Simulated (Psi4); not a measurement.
Input for Psi4:
```
memory 2 GB

molecule mol {
-1 1
C     0.068388   -0.343447    1.280013
N    -0.020316    0.577285    0.030283
C    -0.014644   -0.232449   -1.156616
H     0.074469    0.429802    2.123582
H    -1.001283   -0.749206    1.345617
H     0.851123    1.116069    0.047208
H     0.820505   -0.966737   -1.224493
H     0.018715    0.396171   -2.064198
H    -0.943784   -0.811711   -1.180078
}

set {
  basis def2-tzvp
  reference rks
}

energy('b3lyp')
print_variables()
```

Question: What is the computed nuclear repulsion energy (B3LYP/def2-TZVP (Psi4))?

Answer: 75.8102 Eh

Question: Predict the total energy from B3LYP/def2-TZVP.

Answer: -134.5326 Eh

Question: What number of basis functions does B3LYP/def2-TZVP give?

Answer: 129

A gas-phase anion may not be bound at this level; its values then depend on the basis.

Question: Roughly what does it cost on one core?

Answer: around 17 core-seconds (rough).
